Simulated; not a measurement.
All-electron atom: Pb4+ in [Xe] 4f14 5d10.

All-electron calculation, scalar-relativistic Kohn-Sham, LDA (Slater exchange, Perdew-Wang correlation), spin-polarised, spherical densities, finite nucleus; Fermi nuclear charge, rms radius 5.5012 fm. Program: a radial shooting solver on a logarithmic mesh with Libxc functionals.

Energy parts (eV):
| part | energy |
|---|---|
| total | -567665.37 |
| kinetic | 640966.66 |
| electron-nucleus | -1413886.27 |
| Hartree | 215430.23 |
| exchange-correlation | -10176.00 |

Orbitals (lengths in bohr, moments of r in powers of bohr; r(max) is where P^2 peaks; r(90%) holds 90 % of the orbital's charge):
| orbital | occ. | eigenvalue (eV) | r(max) | r(90%) | <r^2> | <r> |
|---|---|---|---|---|---|---|
| 1s | 2 | -88047.10 | 0.009855 | 0.0294 | 0.0003579 | 0.01607 |
| 2s | 2 | -15785.39 | 0.05721 | 0.105 | 0.005428 | 0.06766 |
| 2p | 6 | -13558.03 | 0.04762 | 0.100 | 0.004620 | 0.06145 |
| 3s | 2 | -3820.767 | 0.1613 | 0.256 | 0.03492 | 0.1747 |
| 3p | 6 | -3181.753 | 0.1614 | 0.264 | 0.03615 | 0.1765 |
| 3d | 10 | -2527.062 | 0.1314 | 0.248 | 0.02994 | 0.1600 |
| 4s | 2 | -896.4488 | 0.3625 | 0.551 | 0.1669 | 0.3846 |
| 4p | 6 | -686.8465 | 0.3825 | 0.594 | 0.1912 | 0.4102 |
| 4d | 10 | -443.6463 | 0.3884 | 0.642 | 0.2146 | 0.4312 |
| 5s | 2 | -185.7728 | 0.7880 | 1.21 | 0.8137 | 0.8522 |
| 4f | 14 | -174.9354 | 0.3492 | 0.720 | 0.2465 | 0.4538 |
| 5p | 6 | -127.3471 | 0.8805 | 1.40 | 1.069 | 0.9736 |
| 5d | 10 | -61.9421 | 1.067 | 1.88 | 1.825 | 1.260 |
| 6s | 0 | -48.4607 | 1.839 | 2.85 | 4.494 | 2.010 |
| 6p | 0 | -35.7410 | 2.194 | 3.42 | 6.433 | 2.403 |

The highest occupied level is 5d at -61.942 eV. The electron density at the nucleus is 2.942e+06 e/bohr^3 (large components only). Summed over all electrons, <r^2> = 33.99 bohr^2, which gives a Langevin (diamagnetic) susceptibility term of -26.9 x 10^-6 cm^3/mol. The density falls to 0.001 e/bohr^3 at r = 3.00 bohr. For comparison, the ionisation energy in NIST's Atomic Spectra Database is 68.8 eV (semi-empirical). In exact Kohn-Sham theory the highest level is minus the ionisation energy, but local and semilocal functionals leave it too shallow, through self-interaction and a potential that decays too fast; potentials with the right tail come closer.

Beside tabulated values, note that scalar-relativistic runs lack spin-orbit coupling.

Timing: the calculation behind this took 0.26 s on one thread of Arm Neoverse V2. The host was shared, so the time is rough.
